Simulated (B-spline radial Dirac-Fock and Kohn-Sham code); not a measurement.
X-ray form factors of radium in several charge states

These are calculated numbers from a radial finite-basis atomic code; the model is relativistic Hartree-Fock (Dirac-Fock) wave functions, averaged over the configuration.

Configurations: Ra⁴⁹⁺ [Kr] 4d3; Ra⁵⁰⁺ [Kr] 4d2; Ra⁵¹⁺ [Kr] 4d1; Ra⁵⁴⁺ [Ar] 3d10 4s2 4p4. The first column is f₀ of Ra⁴⁹⁺, the others are differences from it.

```
s (Å⁻¹)   Ra⁴⁹⁺  Δ Ra⁵⁰⁺  Δ Ra⁵¹⁺  Δ Ra⁵⁴⁺
      0  39.000   -1.000   -2.000   -5.000
   0.05  38.967   -0.998   -1.995   -4.988
    0.1  38.866   -0.990   -1.981   -4.953
   0.15  38.700   -0.978   -1.956   -4.894
    0.2  38.470   -0.961   -1.923   -4.813
   0.25  38.177   -0.940   -1.881   -4.711
    0.3  37.825   -0.914   -1.830   -4.588
   0.35  37.416   -0.885   -1.772   -4.446
    0.4  36.953   -0.852   -1.707   -4.287
   0.45  36.442   -0.816   -1.635   -4.113
    0.5  35.885   -0.777   -1.559   -3.925
    0.6  34.653   -0.693   -1.392   -3.517
    0.7  33.295   -0.604   -1.215   -3.081
    0.8  31.850   -0.513   -1.033   -2.633
    0.9  30.356   -0.423   -0.855   -2.189
      1  28.847   -0.338   -0.685   -1.764
    1.1  27.355   -0.260   -0.528   -1.370
    1.2  25.905   -0.190   -0.389   -1.016
    1.4  23.209   -0.081   -0.169   -0.451
    1.6  20.859   -0.012   -0.029   -0.085
```
